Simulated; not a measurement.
All-electron atom: Ar V in [Ne] 3s2 3p2. Calculated with a radial shooting solver on a logarithmic mesh with Libxc functionals: non-relativistic Kohn-Sham, r2SCAN, spin-polarised, spherical densities, point nucleus; open shells are filled with parallel spins first; meta-GGA in the generalised Kohn-Sham scheme.

Unscreened Slater integrals over Kohn-Sham orbitals (hartree). They are taken over the spin-up orbitals. Empty in this configuration: 3d.

| integral | value |
|---|---|
| F0(3p,3p) | 0.67572 |
| F2(3p,3p) | 0.34746 |
| F0(3p,3s) | 0.69395 |
| G1(3p,3s) | 0.46779 |
| F0(3p,2p) | 0.90757 |
| F2(3p,2p) | 0.17668 |
| G0(3p,2p) | 0.071881 |
| G2(3p,2p) | 0.073190 |
| F0(3p,2s) | 0.89338 |
| G1(3p,2s) | 0.055152 |
| F0(3p,3d) | 0.64316 |
| F2(3p,3d) | 0.32316 |
| G1(3p,3d) | 0.40109 |
| G3(3p,3d) | 0.24907 |
| F0(3s,3s) | 0.71419 |
| F0(3s,2p) | 0.94110 |
| G1(3s,2p) | 0.077243 |
| F0(3s,2s) | 0.93024 |
| G0(3s,2s) | 0.061912 |
| F0(3s,3d) | 0.65996 |
| G2(3s,3d) | 0.31279 |
| F0(2p,2p) | 2.4420 |
| F2(2p,2p) | 1.1388 |
| F0(2p,2s) | 2.2901 |
| G1(2p,2s) | 1.3471 |
| F0(2p,3d) | 0.81811 |
| F2(2p,3d) | 0.14553 |
| G1(2p,3d) | 0.098508 |
| G3(2p,3d) | 0.055518 |
| F0(2s,2s) | 2.1900 |
| F0(2s,3d) | 0.81633 |
| G2(2s,3d) | 0.084109 |
| F0(3d,3d) | 0.61741 |
| F2(3d,3d) | 0.30923 |
| F4(3d,3d) | 0.19788 |

Derived for the open shells (J is the average intra-shell exchange parameter used in DFT+U). 3p: J = F2/5 = 0.06949 hartree; in LS coupling 1D lies 6 F2/25 = 0.08339 hartree above 3P.

Time and hardware: the run behind this took 0.17 s (wall time) on one thread of Arm Neoverse N1. The host was shared with other jobs.
